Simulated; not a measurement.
```xyz
11

O    -1.277    0.190   -0.324
Si   -0.469   -1.004    0.630
C     1.177   -0.278    0.352
Al    0.376    1.202   -0.779
H    -2.217    0.268   -0.492
H    -0.791   -2.321    0.022
H    -1.066   -0.937    1.988
H     1.860   -0.927   -0.197
H     1.662    0.080    1.262
H     0.207    2.635   -0.103
H     0.536    1.092   -2.360
```

Total charge 0; spin multiplicity 1. The bonds changed during the relaxation, so this is another structure than the one it started from.

(1) List the PBE/def2-TZVPP orbital energies in eV. (An estimate is asked.)

## Answers

(1) The calculation gave: Occupied: -1780.44, -1505.78, -511.80, -268.20, -138.10, -106.03, -94.92, -94.80, -94.77, -68.11, -67.94, -67.91, -26.41, -17.09, -14.80, -12.69, -10.52, -10.50, -9.44, -8.65, -8.43, -8.07, -6.28, -6.22. Lowest empty: -1.51, -0.02, 0.22, 0.37, 0.76, 0.87, 1.33, 1.95.
